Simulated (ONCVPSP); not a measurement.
**osmium (Os): ONCV pseudisation with PBE, scalar-relativistic reference atom.**

osmium (Os), optimised norm-conserving Vanderbilt (ONCV), made with ONCVPSP 4.0.1 (PBE, scalar-relativistic). Core [Xe] 4f14, reference 5d6 6s1 (charge +1). Waves: 6s: rc 2.60 bohr, ncon 4, nbas 9, qcut 2.7 1/bohr, 2 projectors, debl 1.3 Ha; p scattering state at 0.16 Ha: rc 2.05 bohr, ncon 5, nbas 9, qcut 3.6 1/bohr, 1 projector; 5d: rc 1.95 bohr, ncon 3, nbas 7, qcut 6.6 1/bohr, 2 projectors, debl 1.7 Ha. Local part: polynomial inside 1.35 bohr (lpopt 5, dvloc0 0 Ha). Core correction: Teter function, fcfact 3.75, rcfact 1.2.

All-electron outer shells of the reference configuration (PBE, scalar-relativistic, ld1.x):

```csv
shell,level (eV),outermost node (bohr),outermost maximum (bohr)
5p,-58.92,0.55,1.03
5d,-14.14,0.60,1.36
6s,-13.14,1.20,2.39
```

(1) Does the generator finish with these settings?

Answers

(1) No. ONCVPSP 4.0.1 stopped with "ERROR pspot: first pseudo wave function has node, program will stop": the optimised pseudo-wave of the first projector has a node, so the radial equation cannot be inverted for a potential. It happened in the p channel.

Cost: the ONCVPSP run behind this lasted 1 s of wall time on one thread (processor not recorded).
